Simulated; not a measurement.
All-electron atom: At I in [Xe] 4f13 5d10 6s2 6p6 (not the ground configuration).

Calculated with a radial shooting solver on a logarithmic mesh with Libxc functionals: Dirac Kohn-Sham, BLYP, spin-unpolarised, spherical densities, point nucleus; open shells are shared between the two j in proportion to 2j + 1.

Energy parts (eV):
| part | energy |
|---|---|
| total | -623727.37 |
| kinetic | 736865.46 |
| electron-nucleus | -1586062.62 |
| Hartree | 236777.20 |
| exchange-correlation | -11307.42 |

Orbitals (lengths in bohr, moments of r in powers of bohr; <r^-3> diverges for s and p1/2; r(90%) holds 90 % of the orbital's charge):
\begin{tabular}{lrrrrr}
orbital & occ. & eigenvalue (eV) & r(90%) & <r^-3> & <r^4> \\ \hline
1s1/2 & 2 & -95789.12 & 0.0281 & - & 2.948e-07 \\
2s1/2 & 2 & -17368.70 & 0.100 & - & 0.00004161 \\
2p1/2 & 2 & -16700.60 & 0.0872 & - & 0.00002434 \\
2p3/2 & 4 & -14099.50 & 0.0995 & 26570 & 0.00004102 \\
3s1/2 & 2 & -4257.314 & 0.244 & - & 0.001493 \\
3p1/2 & 2 & -3955.503 & 0.235 & - & 0.001286 \\
3p3/2 & 4 & -3369.115 & 0.259 & 6370 & 0.001885 \\
3d3/2 & 4 & -2879.092 & 0.233 & 1123 & 0.001222 \\
3d5/2 & 6 & -2755.875 & 0.239 & 901.3 & 0.001367 \\
4s1/2 & 2 & -1018.598 & 0.519 & - & 0.03157 \\
4p1/2 & 2 & -886.3040 & 0.525 & - & 0.03286 \\
4p3/2 & 4 & -738.6550 & 0.574 & 1616 & 0.04695 \\
4d3/2 & 4 & -524.6506 & 0.591 & 262.1 & 0.05199 \\
4d5/2 & 6 & -496.9978 & 0.606 & 205.5 & 0.05762 \\
4f5/2 & 5.57143 & -218.4911 & 0.642 & 47.62 & 0.07303 \\
4f7/2 & 7.42857 & -211.8232 & 0.650 & 45.01 & 0.07696 \\
5s1/2 & 2 & -196.4335 & 1.10 & - & 0.6556 \\
5p1/2 & 2 & -148.4525 & 1.18 & - & 0.8372 \\
5p3/2 & 4 & -117.2343 & 1.30 & 338.4 & 1.232 \\
5d3/2 & 4 & -48.3111 & 1.57 & 41.33 & 2.689 \\
5d5/2 & 6 & -44.0427 & 1.63 & 31.77 & 3.070 \\
6s1/2 & 2 & -21.2056 & 2.73 & - & 24.21 \\
6p1/2 & 2 & -10.0447 & 3.35 & - & 55.69 \\
6p3/2 & 4 & -6.6237 & 3.94 & 34.31 & 106.1 \\
\end{tabular}

The highest occupied level is 6p3/2 at -6.624 eV. Summed over all electrons, <r^2> = 77.86 bohr^2, which gives a Langevin (diamagnetic) susceptibility term of -61.7 x 10^-6 cm^3/mol.

Time and hardware: the calculation behind this took 0.24 s on one thread (processor not recorded).
